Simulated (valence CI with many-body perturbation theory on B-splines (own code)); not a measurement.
Questions on Fl⁴¹⁺

Calculated by relativistic CI+MBPT: five valence electrons over a frozen Dirac-Fock core [Xe] 4f14, a basis of 7 s, 7 p, 8 d, 6 f, 4 g, 1 h functions for each j, with the one-electron correlation potential Σ1 (screened to all orders), the two-electron term Σ2, the three-electron term Σ3, Breit, model QED; selected single and double excitations, second order for the rest, scaled by the run's own slope (own B-spline code, finite nucleus).

The last digits are not significant, and no measured levels were compared; by estimate large intervals hold to a few tenths of a per cent, small ones and those within an open d or f shell to about a per cent. Excitations out of the core, of the other parity, are not computed and may begin above about 137 eV (a cautious bound); beyond it only levels of the ground parity were kept, without lifetimes. The start configuration was taken from a lighter ion of the sequence.

Levels are named by their leading jj configuration (3d3/2^4 stands for four electrons in 3d with j = 3/2), which in mixed levels can hold well under half, so a name can repeat and another be missing.

Rates and lifetimes use the calculated energies. Strong lines usually hold to 10 to 20 %, long lifetimes can be off by a factor of two.

(1) What is the ground level?

(2) How well does LS coupling describe the low levels?

(3) What is the ionisation energy?

## Answers

(1) (5d3/2^4 5d5/2) J=5/2, composition 28 % 5d5 2D + 22 % 5d5 4P + 20 % 5d5 2F, g = 1.236.

(2) Among the lowest 20 levels the leading LS term, summed over configurations, holds 49 % on average. For single configurations the figures are 49 % in LS and 99 % in jj coupling. Terms mix most in the J = 5/2 level at 0 cm⁻¹, where the leading one holds 28 %.

(3) 1526.3 eV.

Run time: the run behind this took 8.8 min (wall time) on one thread of Intel Xeon at 2.3 GHz. The host was shared, so the time is rough.
